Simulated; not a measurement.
Program: an electronic-structure code.

The input (input.yaml):

```yaml
crystal:
  periodic: [false, false, false]
  atoms:
    - { symbol: C, position_ang: [-0.415823, 0.938028, -0.774255] }
    - { symbol: B, position_ang: [-0.000798, -0.237643, 0.154996] }
    - { symbol: B, position_ang: [0.327252, -1.517687, 1.025214] }
    - { symbol: O, position_ang: [1.089456, -0.34129, 1.051922] }
    - { symbol: H, position_ang: [-0.085833, 1.918377, -0.388522] }
    - { symbol: H, position_ang: [0.073698, 0.793759, -1.75737] }
    - { symbol: H, position_ang: [-1.500471, 0.965776, -0.967187] }
    - { symbol: H, position_ang: [0.51251, -2.51932, 1.655193] }
basis:
  gaussian: { orbitals: "6-31G*" }
hamiltonian:
  xc: pbe
neb:
  order_check: false
  images: 9
  f_tol: 0.05
  max_iterations: 8
  initial_path: idpp
  final_atoms:
    - { symbol: C, position_ang: [-0.29288344, 1.01482236, -0.732604] }
    - { symbol: B, position_ang: [0.12721586, -0.1578087, 0.1982441] }
    - { symbol: B, position_ang: [0.68786137, -1.29221431, 1.14765288] }
    - { symbol: O, position_ang: [-0.55048361, -1.36434158, 0.49446055] }
    - { symbol: H, position_ang: [0.10318336, 1.98638669, -0.39530174] }
    - { symbol: H, position_ang: [0.13905022, 0.83369049, -1.73629513] }
    - { symbol: H, position_ang: [-1.38733449, 1.0856978, -0.855807] }
    - { symbol: H, position_ang: [1.17338174, -2.10623276, 1.87964134] }
  spring: -5.0
```

Run as:

```bash
$ dft run input.yaml --threads 1 --pin off --max-ram 2048MiB --backend cpu --events-out ev --progress --plain --runs-dir out
```

Task: What happens when this is run?

Result: The input was rejected before any iteration.

```
Error: invalid value for `neb.spring`: must be finite and > 0; got -5 eV/Å²
```

Run time: the PBE/6-31G* path search behind this (8 atoms in its input) lasted 0.03 s of wall time on one thread of Intel Xeon Platinum 8488C (Sapphire Rapids). The host was shared, and the program was a development build.
